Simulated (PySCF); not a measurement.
Unknowns

- geometry: GFN2-xTB
- σ from GIAO-PBE0/pcSseg-1
- code: PySCF 2.14
- a single conformation, non-relativistic, averaged over atoms made equivalent by symmetry, fast rotation or ring inversion, in vacuum

Scale: 1H and 13C vs TMS (reference shieldings calculated alike). Splittings of carbon signals by F and P are missing where no couplings were computed. Where no couplings were computed, multiplicities follow the n + 1 count of equivalent neighbours, and m marks all less simple cases (inequivalent or close neighbours, rings, F or P nearby). Shifts are as computed. Against solution values, carbons near 30 ppm lie about +3 ppm off and those near 130 ppm about +5 ppm. Of 1309 compounds with measured shifts, 239 miss one by over three times the rms of a fit or turn the order of signals round; such compounds aren't used in these exercises. OH and NH positions are gas-phase values without hydrogen bonding to other molecules.

(1) C5H10FN. 1H NMR (400 MHz, computed): δ 4.76 (m, 1H), 3.32 (m, 1H), 2.78 (m, 1H), 2.56 (m, 1H), 1.78 (m, 1H), 1.15 (d, 3H), 0.60 (br s, 2H). 13C{1H} NMR (computed): δ 95.6 (CH), 45.3 (CH), 45.2 (CH), 44.6 (CH2), 14.2 (CH3). What is it?

(2) C7H13OPSi. 1H NMR (400 MHz, computed): δ 6.54 (m, 1H), 6.17 (d, 1H), 5.93 (m, 1H), 5.51 (m, 1H), 5.49 (m, 1H), 5.45 (m, 1H), 5.00 (m, 1H), 4.57 (m, 1H), 1.39 (m, 2H), 0.32 (m, 3H). 13C{1H} NMR (computed): δ 156.2, 149.4, 148.9, 133.4, 119.5, 98.4, 0.2. Give a structure.

Answers

(1) SMILES N[C@H]1[C@@H](C)[C@H](F)C1. Rings plus π bonds: 1 (1 ring in the answer). 5 carbon signals for 5 carbons: no two carbons are equivalent. Carbon types of the structure: 3 × CH, 1 × CH2, 1 × CH3, leaving 2 H on heteroatoms. δC 95.6: sp3 CH bonded to F; deshielded by the electronegative neighbour. δC 45.2: sp3 CH in a ring; aliphatic region, no heteroatom directly attached. δC 14.2: methyl carbon; saturated and bonded to C and H only. δH 4.76: hydrogen on an sp3 CH bonded to F; its carbon carries F, which withdraws density.

The shifts were computed for this structure.

(2) `C=CO/C=C\C(=C)[Si@H](C)P`. 7 carbon signals for 7 carbons: no two carbons are equivalent. Carbon types of the structure: 1 × C, 3 × CH, 2 × CH2, 1 × CH3, leaving 3 H on heteroatoms. δC 156.2, 148.9: alkene carbon bearing oxygen; an sp2 carbon further deshielded by the attached heteroatom. δC 149.4: fully substituted alkene carbon; an sp2 carbon of a C=C bond. δC 133.4: terminal =CH2 carbon; as expected for a trigonal carbon in a double bond. δC 119.5, 98.4: β carbon of an enol-ether or enamine type C=C.

The shifts were computed for this structure.

Of two timed runs behind this (PBE0/pcSseg-1 NMR shielding; inputs of 17 to 23 atoms), the shorter took 36 s of wall time and the longer 2.4 min, on one thread of Arm Neoverse N1 (where recorded). Some hosts were shared, so the times are rough.
